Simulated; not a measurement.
The numbers below are computed, except where a source is named.
All-electron atom: At33+ in [Kr] 4d10 4f6 (the NIST ground configuration). Code: a radial shooting solver on a logarithmic mesh with Libxc functionals. Model: scalar-relativistic Kohn-Sham, LB94 model potential, spin-polarised, spherical densities, finite nucleus; open shells are filled with parallel spins first (spin-orbit coupling, left out, can overturn this in heavy ions); Fermi nuclear charge, rms radius 5.5391 fm.

Radial electron density D(r) = 4 pi r^2 rho(r):

```
   r/bohr * D(r) (the largest magnitude, 163, reaches the edge; | marks zero)
 0.002148 |             *
 0.002442 |               *
 0.002775 |                 *
 0.003154 |                    *
 0.003585 |                       *
 0.004074 |                          *
 0.004668 |                             *
 0.005305 |                                *
 0.006029 |                                  *
 0.006853 |                                    *
 0.007788 |                                      *
 0.008852 |                                       *
  0.01006 |                                       *
  0.01143 |                                       *
    0.013 |                                      *
  0.01477 |                                     *
  0.01679 |                                   *
  0.01923 |                                   *
  0.02186 |                                   *
  0.02484 |                                     *
  0.02824 |                                        *
  0.03209 |                                             *
  0.03648 |                                                 *
  0.04146 |                                                     *
  0.04712 |                                                      *
  0.05355 |                                                     *
  0.06086 |                                                  *
  0.06973 |                                             *
  0.07925 |                                           *
  0.09007 |                                           *
   0.1024 |                                             *
   0.1164 |                                                 *
   0.1322 |                                                  *
   0.1503 |                                               *
   0.1708 |                                        *
   0.1942 |                                *
   0.2207 |                          *
   0.2508 |                         *
   0.2873 |                           *
   0.3266 |                            *
   0.3712 |                           *
   0.4218 |                     *
   0.4794 |              *
   0.5449 |        *
   0.6193 |   *
   0.7039 |*
      0.8 *
   0.9093 *
    1.042 *
    1.184 *
    1.346 *
```

D(r) has 4 maxima, at r = 0.00998, 0.0475, 0.130, 0.329 bohr, and minima at 0.0195, 0.0845, 0.245 bohr, inside which lie 1.87, 11.04, 29.97 electrons.

Run time: the calculation behind this needed 0.2 s on one thread (processor not recorded).
